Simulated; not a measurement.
Results of a calculation; reference values are marked as such.
All-electron atom: Cm33+ in [Kr] 4d10 4f14 5s2 5p1. Level of theory: scalar-relativistic Kohn-Sham, r2SCAN, spin-polarised, spherical densities, finite nucleus; open shells are filled with parallel spins first (spin-orbit coupling, left out, can overturn this in heavy ions); meta-GGA in the generalised Kohn-Sham scheme; Fermi nuclear charge, rms radius 5.8153 fm (a radial shooting solver on a logarithmic mesh with Libxc functionals).

Unscreened Slater integrals over Kohn-Sham orbitals (hartree). They are taken over the spin-up orbitals. Empty in this configuration: 5d.

\begin{tabular}{lr}
integral & value \\ \hline
F0(5p,5p) & 1.4575 \\
F2(5p,5p) & 0.78376 \\
F0(5p,5s) & 1.5130 \\
G1(5p,5s) & 1.0047 \\
F0(5p,4f) & 1.7742 \\
F2(5p,4f) & 0.59517 \\
G2(5p,4f) & 0.17953 \\
G4(5p,4f) & 0.17016 \\
F0(5p,4d) & 1.7630 \\
F2(5p,4d) & 0.61264 \\
G1(5p,4d) & 0.17337 \\
G3(5p,4d) & 0.17798 \\
F0(5p,5d) & 1.4079 \\
F2(5p,5d) & 0.74478 \\
G1(5p,5d) & 0.94080 \\
G3(5p,5d) & 0.60184 \\
F0(5s,5s) & 1.5796 \\
F0(5s,4f) & 1.8899 \\
G3(5s,4f) & 0.22003 \\
F0(5s,4d) & 1.8770 \\
G2(5s,4d) & 0.22894 \\
F0(5s,5d) & 1.4556 \\
G2(5s,5d) & 0.69282 \\
F0(4f,4f) & 2.8682 \\
F2(4f,4f) & 1.5025 \\
F4(4f,4f) & 0.97606 \\
F6(4f,4f) & 0.71265 \\
F0(4f,4d) & 2.7773 \\
F2(4f,4d) & 1.3865 \\
F4(4f,4d) & 0.90047 \\
G1(4f,4d) & 1.4846 \\
G3(4f,4d) & 1.0017 \\
G5(4f,4d) & 0.72918 \\
F0(4f,5d) & 1.6906 \\
F2(4f,5d) & 0.53429 \\
F4(4f,5d) & 0.27630 \\
G1(4f,5d) & 0.15429 \\
G3(4f,5d) & 0.16799 \\
G5(4f,5d) & 0.14317 \\
F0(4d,4d) & 2.7348 \\
F2(4d,4d) & 1.3963 \\
F4(4d,4d) & 0.94557 \\
F0(4d,5d) & 1.6803 \\
F2(4d,5d) & 0.54911 \\
F4(4d,5d) & 0.28438 \\
G0(4d,5d) & 0.13628 \\
G2(4d,5d) & 0.17158 \\
G4(4d,5d) & 0.14814 \\
F0(5d,5d) & 1.3652 \\
F2(5d,5d) & 0.72119 \\
F4(5d,5d) & 0.50125 \\
\end{tabular}

Derived for the open shells (J is the average intra-shell exchange parameter used in DFT+U). 5p: J = F2/5 = 0.1568 hartree.

Run time: the run behind this needed 0.26 s on one thread (processor not recorded).
